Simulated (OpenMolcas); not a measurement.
## Pa3+: moving or changing the point charges

Pa3+ among 4 point charges of -0.5 e arranged as a tetrahedron (Td), 2.28 Å from the ion.
```
   1.3164    1.3164    1.3164  -0.50
   1.3164   -1.3164   -1.3164  -0.50
  -1.3164    1.3164   -1.3164  -0.50
  -1.3164   -1.3164    1.3164  -0.50
```

- Program: OpenMolcas 26.06
- Method: CASSCF
- Basis: ANO-RCC-VDZP [8s7p5d3f1g]
- Scalar Hamiltonian: DKH2, point nucleus
- Active space: 2 electrons in 7 orbitals (5f)
- State averaging: 2S+1 = 3 even, 21 roots; 2S+1 = 1 even, 28 roots kept (CI in the orbitals of an earlier block)
- Spin-orbit coupling: RASSI with atomic mean-field integrals over the reference wave functions

Runs around this geometry, states (labels of Td). Energies in cm-1 above the lowest state or level, χT in cm3 K/mol; under a threefold ground state the first gap can be a small split of the lowest multiplet, not the spin-orbit step.

| R (Å) | Ground state | First state of that spin | First gap with spin-orbit (degeneracies) | Width of lowest J | χT at 300 K |
| --- | --- | --- | --- | --- | --- |
| 2.28 | 3T1 | 3E 69.8 | 185.6 (3, 2) | 361 | 1.604 |
| 2.4 | 3T1 | 3E 48.5 | 152.6 (3, 2) | 285 | 1.632 |
| 2.69 | 3T1 | 3E 23.1 | 95.4 (3, 2) | 167 | 1.666 |

Taking the width of the lowest J multiplet as R^-n, n = -ln(167 / 361) / ln(2.69 / 2.28) = 4.7 between the shortest and longest distance.

Point charges carry no covalency, so the field is a model and not that of real ligands. No measured value stands beside these numbers.

Time and hardware: 3 timed runs behind this took 14 to 21 s of wall time each, on one thread of Intel Xeon Platinum 8375C (Ice Lake) or Intel Xeon Platinum 8488C (Sapphire Rapids). Launch command: `OMP_NUM_THREADS=1 MOLCAS_MEM=2252 MOLCAS_PROJECT=a pymolcas a.inp > a.log`. The hosts were shared, so the times are rough.
